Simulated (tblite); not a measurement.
Record of a relaxation.

Species: C₅H₇ClNO₂ (charge +1).
Numbering: `[CH3:1][O:2][CH2:3][n+:4]1[cH:5][cH:6][o:7][c:8]1[Cl:9]` (hydrogens: H10, H11, H12 on C1; H13, H14 on C3; H15 on C5; H16 on C6)
Bond orders are those of one Lewis drawing.

Computed with GFN2-xTB (tblite), gas phase: L-BFGS steps from a force-field or distance-geometry start until the largest atomic force falls under 0.01 eV/Å. 13 of its 87 geometries are shown.

Step 0: E = -800.6315 eV, largest atomic force 3.079 eV/Å
```
atom  x, y, z in Å  |  force x, y, z in eV/Å
C1      2.703    0.063   -0.307    0.798   0.115   0.793
O2      1.316    0.214   -0.480   -0.367  -0.436  -0.045
C3      0.626   -0.247    0.650    0.367   0.667   0.237
N4     -0.797   -0.055    0.395    0.307  -0.796   0.283
C5     -1.588    0.996    0.685   -1.605   1.695   0.184
C6     -2.893    0.697    0.252    2.803   0.773   1.013
O7     -2.823   -0.524   -0.257    0.307  -1.364  -0.478
C8     -1.576   -0.983   -0.165   -0.332  -0.831  -0.625
Cl9    -0.992   -2.559   -0.705   -0.926   1.622   0.459
H10     2.992    0.670    0.600    0.142  -0.538  -0.781
H11     3.240    0.419   -1.193   -0.421   0.078   0.220
H12     2.991   -1.001   -0.148   -0.215   0.503   0.009
H13     0.855   -1.305    0.883   -0.286   0.079  -0.284
H14     0.960    0.337    1.546   -0.449  -0.041  -0.292
H15    -1.266    1.945    1.153   -0.057  -0.968  -0.415
H16    -3.755    1.341    0.345   -0.065  -0.558  -0.277
```

Step 7: E = -801.0309 eV, largest atomic force 0.255 eV/Å
```
atom  x, y, z in Å  |  force x, y, z in eV/Å
C1      2.715    0.062   -0.290    0.119   0.015   0.020
O2      1.312    0.184   -0.480    0.113   0.022   0.135
C3      0.630   -0.231    0.659   -0.034   0.024   0.042
N4     -0.788   -0.069    0.427   -0.114  -0.099  -0.070
C5     -1.581    1.019    0.697    0.025   0.057   0.027
C6     -2.821    0.700    0.268   -0.086   0.154   0.040
O7     -2.798   -0.539   -0.262    0.136  -0.058   0.003
C8     -1.570   -0.976   -0.164    0.043  -0.226  -0.109
Cl9    -1.090   -2.481   -0.702   -0.090  -0.009  -0.041
H10     3.044    0.654    0.574   -0.029  -0.051  -0.116
H11     3.191    0.443   -1.190   -0.084  -0.034  -0.005
H12     2.992   -0.988   -0.133    0.008   0.106  -0.050
H13     0.821   -1.298    0.863    0.008   0.008   0.095
H14     0.904    0.371    1.540    0.023   0.020   0.022
H15    -1.223    1.919    1.152    0.104   0.041   0.057
H16    -3.746    1.238    0.295   -0.140   0.031  -0.049
```

Step 14: E = -801.0488 eV, largest atomic force 0.091 eV/Å
```
atom  x, y, z in Å  |  force x, y, z in eV/Å
C1      2.726    0.068   -0.292   -0.011  -0.001  -0.012
O2      1.320    0.190   -0.447   -0.038  -0.029  -0.021
C3      0.628   -0.227    0.685   -0.001  -0.011   0.014
N4     -0.792   -0.083    0.423   -0.014   0.008  -0.013
C5     -1.576    1.016    0.693   -0.031   0.001   0.055
C6     -2.824    0.709    0.267    0.023   0.017  -0.031
O7     -2.799   -0.533   -0.267    0.035  -0.001  -0.046
C8     -1.575   -0.983   -0.178    0.011  -0.046   0.042
Cl9    -1.135   -2.493   -0.727    0.007  -0.012  -0.019
H10     3.072    0.661    0.559    0.045   0.008  -0.042
H11     3.163    0.442   -1.213   -0.014   0.037   0.000
H12     3.014   -0.978   -0.150   -0.003  -0.008   0.012
H13     0.823   -1.288    0.910    0.029  -0.046   0.022
H14     0.894    0.383    1.563   -0.074   0.030   0.025
H15    -1.182    1.897    1.161   -0.038   0.004  -0.008
H16    -3.765    1.228    0.270    0.074   0.048   0.024
```

Step 22: E = -801.0555 eV, largest atomic force 0.044 eV/Å
```
atom  x, y, z in Å  |  force x, y, z in eV/Å
C1      2.725    0.070   -0.301   -0.020   0.004   0.002
O2      1.314    0.181   -0.426   -0.033   0.003  -0.021
C3      0.626   -0.234    0.710    0.003   0.002   0.003
N4     -0.794   -0.103    0.435    0.000   0.029  -0.028
C5     -1.571    1.002    0.700   -0.017   0.009   0.028
C6     -2.814    0.713    0.252    0.011   0.006  -0.005
O7     -2.796   -0.526   -0.289    0.015   0.005  -0.017
C8     -1.577   -0.992   -0.182    0.004  -0.007   0.020
Cl9    -1.148   -2.502   -0.744    0.016   0.015   0.008
H10     3.097    0.672    0.532   -0.020   0.007   0.010
H11     3.136    0.451   -1.233   -0.029  -0.015  -0.012
H12     3.025   -0.972   -0.161    0.000  -0.003  -0.004
H13     0.837   -1.288    0.952    0.011  -0.029   0.010
H14     0.859    0.396    1.583    0.025   0.003   0.020
H15    -1.184    1.886    1.167    0.005  -0.019   0.018
H16    -3.743    1.254    0.262    0.028  -0.009  -0.033
```

Step 29: E = -801.0600 eV, largest atomic force 0.109 eV/Å
```
atom  x, y, z in Å  |  force x, y, z in eV/Å
C1      2.701    0.074   -0.314    0.014  -0.009  -0.018
O2      1.290    0.165   -0.413   -0.038   0.004  -0.045
C3      0.625   -0.244    0.737    0.008   0.009   0.003
N4     -0.791   -0.113    0.460   -0.038  -0.027   0.099
C5     -1.566    0.994    0.720   -0.017   0.027  -0.018
C6     -2.796    0.719    0.231    0.004   0.037   0.001
O7     -2.774   -0.515   -0.321    0.001   0.031   0.000
C8     -1.564   -0.992   -0.182   -0.004   0.012  -0.018
Cl9    -1.126   -2.497   -0.746    0.015  -0.024  -0.006
H10     3.077    0.686    0.509    0.028   0.035  -0.016
H11     3.078    0.444   -1.262    0.056   0.044  -0.014
H12     3.020   -0.961   -0.173    0.001  -0.055   0.019
H13     0.850   -1.294    0.986   -0.027  -0.023   0.011
H14     0.863    0.396    1.602    0.032   0.002   0.018
H15    -1.181    1.868    1.210   -0.023  -0.038  -0.005
H16    -3.713    1.279    0.209   -0.009  -0.026  -0.011
```

Step 36: E = -801.0629 eV, largest atomic force 0.025 eV/Å
```
atom  x, y, z in Å  |  force x, y, z in eV/Å
C1      2.686    0.074   -0.327    0.006   0.004   0.003
O2      1.271    0.151   -0.409    0.010  -0.016   0.001
C3      0.626   -0.252    0.756    0.001  -0.001  -0.003
N4     -0.794   -0.122    0.493    0.003   0.010   0.011
C5     -1.566    0.990    0.737   -0.009   0.005  -0.001
C6     -2.785    0.729    0.213   -0.010  -0.007  -0.001
O7     -2.758   -0.502   -0.346    0.006  -0.008   0.007
C8     -1.556   -0.990   -0.179    0.018   0.015  -0.009
Cl9    -1.107   -2.492   -0.744   -0.011  -0.005  -0.001
H10     3.065    0.701    0.484    0.011   0.003   0.002
H11     3.057    0.446   -1.278   -0.003  -0.014  -0.006
H12     3.013   -0.959   -0.177    0.009   0.008  -0.003
H13     0.849   -1.302    1.008   -0.004   0.008  -0.001
H14     0.881    0.394    1.613   -0.002  -0.012  -0.007
H15    -1.186    1.855    1.243   -0.018   0.003   0.012
H16    -3.701    1.289    0.169   -0.006   0.007  -0.002
```

Step 43: E = -801.0634 eV, largest atomic force 0.023 eV/Å
```
atom  x, y, z in Å  |  force x, y, z in eV/Å
C1      2.688    0.074   -0.329    0.000  -0.007  -0.004
O2      1.271    0.144   -0.410    0.013  -0.006   0.018
C3      0.627   -0.253    0.759   -0.002  -0.001   0.004
N4     -0.794   -0.120    0.498    0.004  -0.001  -0.004
C5     -1.570    0.991    0.742    0.005  -0.007  -0.001
C6     -2.786    0.729    0.211   -0.002  -0.002  -0.006
O7     -2.754   -0.500   -0.351   -0.007   0.002  -0.002
C8     -1.552   -0.987   -0.180   -0.005   0.005   0.000
Cl9    -1.108   -2.490   -0.743    0.009   0.005  -0.001
H10     3.068    0.705    0.478   -0.008  -0.005  -0.015
H11     3.053    0.440   -1.285   -0.001  -0.003   0.004
H12     3.020   -0.957   -0.177    0.004   0.007   0.008
H13     0.845   -1.304    1.013   -0.004   0.015  -0.003
H14     0.886    0.392    1.614   -0.002  -0.002  -0.010
H15    -1.200    1.855    1.256    0.006  -0.001   0.007
H16    -3.700    1.291    0.161   -0.010  -0.001   0.006
```

Step 50: E = -801.0637 eV, largest atomic force 0.021 eV/Å
```
atom  x, y, z in Å  |  force x, y, z in eV/Å
C1      2.689    0.071   -0.330    0.001   0.003  -0.001
O2      1.273    0.137   -0.409   -0.003  -0.008  -0.013
C3      0.625   -0.253    0.760    0.006   0.006   0.000
N4     -0.795   -0.117    0.497    0.001  -0.002  -0.006
C5     -1.573    0.991    0.744    0.003   0.000   0.002
C6     -2.788    0.730    0.210   -0.003  -0.007   0.020
O7     -2.753   -0.497   -0.356    0.004   0.003  -0.009
C8     -1.551   -0.983   -0.184   -0.002  -0.007  -0.001
Cl9    -1.101   -2.485   -0.745   -0.002   0.001  -0.012
H10     3.069    0.710    0.470   -0.002   0.004   0.003
H11     3.050    0.432   -1.289    0.003  -0.004  -0.004
H12     3.028   -0.957   -0.171   -0.012  -0.001   0.008
H13     0.841   -1.304    1.018   -0.002  -0.001   0.007
H14     0.886    0.394    1.612    0.005   0.009   0.012
H15    -1.204    1.851    1.267   -0.002   0.006  -0.004
H16    -3.704    1.289    0.163    0.006  -0.001   0.000
```

Step 57: E = -801.0645 eV, largest atomic force 0.043 eV/Å
```
atom  x, y, z in Å  |  force x, y, z in eV/Å
C1      2.692    0.061   -0.334   -0.007  -0.016   0.012
O2      1.275    0.105   -0.417   -0.023   0.033  -0.015
C3      0.625   -0.249    0.762    0.003  -0.001  -0.009
N4     -0.794   -0.109    0.493   -0.012   0.001   0.007
C5     -1.580    0.988    0.759   -0.015   0.008  -0.002
C6     -2.793    0.726    0.221    0.012   0.017  -0.028
O7     -2.748   -0.489   -0.371    0.004  -0.015   0.028
C8     -1.542   -0.969   -0.204    0.005  -0.007   0.009
Cl9    -1.076   -2.463   -0.777   -0.016   0.016  -0.025
H10     3.063    0.733    0.444   -0.008   0.003  -0.007
H11     3.052    0.389   -1.306   -0.012  -0.009   0.019
H12     3.036   -0.956   -0.135    0.028  -0.015   0.008
H13     0.825   -1.295    1.046    0.035  -0.022   0.008
H14     0.889    0.414    1.601    0.011   0.020  -0.013
H15    -1.216    1.844    1.292   -0.016  -0.008   0.002
H16    -3.714    1.278    0.180    0.011  -0.005   0.006
```

Step 64: E = -801.0684 eV, largest atomic force 0.071 eV/Å
```
atom  x, y, z in Å  |  force x, y, z in eV/Å
C1      2.688    0.022   -0.338    0.008   0.019  -0.023
O2      1.272    0.015   -0.437    0.027  -0.048   0.034
C3      0.626   -0.236    0.770   -0.016   0.003   0.005
N4     -0.791   -0.091    0.494   -0.007  -0.022   0.002
C5     -1.601    0.978    0.800    0.001  -0.022   0.016
C6     -2.803    0.716    0.240    0.000  -0.008   0.012
O7     -2.729   -0.471   -0.404   -0.019   0.020   0.008
C8     -1.516   -0.933   -0.250   -0.016   0.017   0.010
Cl9    -1.016   -2.379   -0.906    0.013  -0.008  -0.001
H10     3.028    0.799    0.352    0.011  -0.011   0.024
H11     3.044    0.246   -1.339    0.027  -0.008  -0.027
H12     3.070   -0.951   -0.018   -0.022   0.015   0.008
H13     0.811   -1.262    1.138    0.022   0.059  -0.032
H14     0.907    0.488    1.552   -0.009  -0.010  -0.022
H15    -1.264    1.818    1.374    0.006  -0.007   0.012
H16    -3.735    1.249    0.230   -0.025   0.013  -0.028
```

Step 72: E = -801.0714 eV, largest atomic force 0.033 eV/Å
```
atom  x, y, z in Å  |  force x, y, z in eV/Å
C1      2.695   -0.016   -0.343   -0.008   0.002  -0.002
O2      1.280   -0.082   -0.453   -0.009   0.004   0.015
C3      0.626   -0.217    0.768   -0.019   0.010   0.011
N4     -0.792   -0.075    0.487    0.009   0.004  -0.003
C5     -1.626    0.959    0.847    0.016   0.001  -0.012
C6     -2.822    0.702    0.272    0.005  -0.014  -0.004
O7     -2.723   -0.449   -0.431    0.013  -0.001  -0.016
C8     -1.500   -0.894   -0.298    0.008  -0.001   0.007
Cl9    -0.957   -2.286   -1.028   -0.016  -0.018   0.002
H10     3.002    0.846    0.255    0.001   0.025   0.008
H11     3.059    0.095   -1.360    0.015  -0.007  -0.002
H12     3.100   -0.928    0.101   -0.007  -0.027  -0.007
H13     0.804   -1.209    1.221   -0.014   0.026  -0.015
H14     0.917    0.566    1.486    0.003   0.007  -0.014
H15    -1.306    1.778    1.460   -0.003  -0.017   0.022
H16    -3.765    1.218    0.273    0.006   0.005   0.011
```

Step 79: E = -801.0723 eV, largest atomic force 0.019 eV/Å
```
atom  x, y, z in Å  |  force x, y, z in eV/Å
C1      2.698   -0.031   -0.342   -0.013  -0.003  -0.007
O2      1.284   -0.114   -0.457   -0.010   0.009  -0.008
C3      0.626   -0.202    0.765   -0.003  -0.005   0.001
N4     -0.791   -0.069    0.479    0.007  -0.002   0.000
C5     -1.633    0.949    0.864    0.005  -0.003  -0.002
C6     -2.828    0.694    0.283   -0.002  -0.001   0.002
O7     -2.719   -0.440   -0.445    0.006   0.006  -0.014
C8     -1.492   -0.879   -0.321    0.004   0.005  -0.003
Cl9    -0.945   -2.257   -1.075   -0.004  -0.004   0.007
H10     2.993    0.862    0.213    0.014   0.000   0.013
H11     3.071    0.032   -1.361    0.000   0.003  -0.011
H12     3.106   -0.920    0.144    0.000  -0.007   0.014
H13     0.799   -1.177    1.253    0.012   0.005   0.009
H14     0.917    0.607    1.454    0.004  -0.004  -0.008
H15    -1.322    1.750    1.505   -0.005   0.002   0.001
H16    -3.772    1.205    0.295   -0.012  -0.002   0.006
```

Step 86: E = -801.0726 eV, largest atomic force 0.010 eV/Å
```
atom  x, y, z in Å  |  force x, y, z in eV/Å
C1      2.698   -0.034   -0.342   -0.003  -0.002  -0.003
O2      1.284   -0.114   -0.460   -0.001   0.003  -0.002
C3      0.626   -0.199    0.763    0.007   0.002   0.001
N4     -0.791   -0.068    0.478    0.007  -0.001   0.002
C5     -1.635    0.947    0.866    0.002  -0.006   0.003
C6     -2.829    0.693    0.284   -0.002  -0.002  -0.002
O7     -2.717   -0.437   -0.450   -0.002  -0.004   0.001
C8     -1.490   -0.876   -0.326    0.001   0.003   0.001
Cl9    -0.946   -2.256   -1.077    0.002   0.003  -0.001
H10     2.994    0.860    0.212    0.003   0.002   0.003
H11     3.073    0.025   -1.360    0.002  -0.003   0.001
H12     3.102   -0.921    0.151   -0.001  -0.007  -0.005
H13     0.804   -1.171    1.257   -0.001   0.003  -0.002
H14     0.918    0.614    1.446   -0.003   0.004   0.005
H15    -1.325    1.745    1.511   -0.001   0.002   0.000
H16    -3.775    1.200    0.302   -0.009   0.003  -0.003
```

Problem. Summarise the path.

Solution. The energy falls by 42.56 kJ/mol from step 0 to step 86; nine tenths of that is first reached at step 7. It rises by more than 0.2 meV at step 63. The largest force goes from 3.079 to 0.010 eV/Å. Among the bonds C8–Cl9 changes most, from 1.765 to 1.663 Å; the atoms move by 0.303 Å rms after alignment.

Problem. Follow the three bonds and two angles with the largest change from start to end.

Solution. 
```csv
step,E above end (kJ/mol),largest force (eV/Å),C8–Cl9 (Å),C5–C6 (Å),C1–H10 (Å),O7–C6–H16 (°),C5–C6–H16 (°)
0,42.56,3.079,1.765,1.407,1.129,128.6,126.0
4,7.06,0.462,1.652,1.353,1.088,122.1,129.5
7,4.02,0.255,1.669,1.351,1.098,119.1,131.8
11,2.88,0.117,1.666,1.354,1.091,117.7,133.8
15,2.20,0.076,1.667,1.353,1.095,117.5,134.0
19,1.76,0.077,1.666,1.352,1.093,118.6,132.9
22,1.64,0.044,1.667,1.352,1.093,118.5,133.0
26,1.46,0.061,1.667,1.351,1.094,118.5,132.9
30,1.13,0.070,1.666,1.353,1.092,118.8,132.7
34,0.96,0.043,1.667,1.352,1.093,118.5,133.0
37,0.92,0.023,1.666,1.352,1.093,118.3,133.2
41,0.89,0.023,1.666,1.352,1.093,118.4,133.1
45,0.87,0.013,1.666,1.352,1.093,118.4,133.1
49,0.86,0.023,1.666,1.352,1.093,118.4,133.1
52,0.85,0.019,1.666,1.352,1.093,118.4,133.1
56,0.80,0.037,1.666,1.353,1.093,118.3,133.1
60,0.65,0.078,1.665,1.352,1.093,118.5,132.9
64,0.41,0.071,1.664,1.352,1.093,118.6,132.8
67,0.27,0.057,1.665,1.353,1.095,118.5,133.0
71,0.15,0.069,1.664,1.353,1.094,118.2,133.2
75,0.07,0.035,1.663,1.353,1.094,118.3,133.1
79,0.02,0.019,1.663,1.352,1.093,118.4,133.0
82,0.01,0.016,1.663,1.353,1.093,118.4,133.0
86,0.00,0.010,1.663,1.352,1.093,118.5,133.0
```

What follows is the cost of the whole relaxation. On Intel Xeon Platinum 8259CL at 2.50 GHz, one thread, shared host with 32 logical CPUs at a one-minute load of 21, this took 1.1 s of wall time.
